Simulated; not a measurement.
The strontium ion Sr2+, configuration [Ar] 3d9 4s2 4p6 4f1 (not the ground configuration).

Calculated with a radial shooting solver on a logarithmic mesh with Libxc functionals: scalar-relativistic Kohn-Sham, exchange-only r2SCAN, spin-unpolarised, spherical densities, finite nucleus; meta-GGA in the generalised Kohn-Sham scheme; Fermi nuclear charge, rms radius 4.224 fm.

Energy parts (hartree):
part                   energy
total             -3172.00457
kinetic            3254.84915
electron-nucleus  -7594.40324
Hartree            1269.42096
exchange           -101.87144

Orbitals (lengths in bohr, moments of r in powers of bohr; r(max) is where P^2 peaks; r(90%) holds 90 % of the orbital's charge):
orbital,occ.,eigenvalue (hartree),r(90%),r(max)
1s,2,-588.7866,0.0701,0.02554
2s,2,-81.61143,0.266,0.1450
2p,6,-72.61480,0.245,0.1161
3s,2,-14.01467,0.720,0.4332
3p,6,-11.06331,0.744,0.4280
3d,9,-6.23220,0.782,0.3736
4s,2,-2.49004,1.89,1.155
4p,6,-1.74002,2.13,1.263
4d,0,-0.69703,3.18,1.622
4f,1,-0.19819,8.87,5.244
5s,0,-0.59517,4.83,3.091
5p,0,-0.44903,5.73,3.631

The highest occupied level is 4f at -5.393 eV. The configuration is held as typed, so some empty levels lie below it. Summed over all electrons, <r^2> = 63.58 bohr^2, which gives a Langevin (diamagnetic) susceptibility term of -50.4 x 10^-6 cm^3/mol. The electron density at the nucleus is 6.197e+04 e/bohr^3 (large components only). The density falls to 0.001 e/bohr^3 at r = 3.57 bohr.

Cost: the calculation behind this took 0.13 s on one thread (processor not recorded).
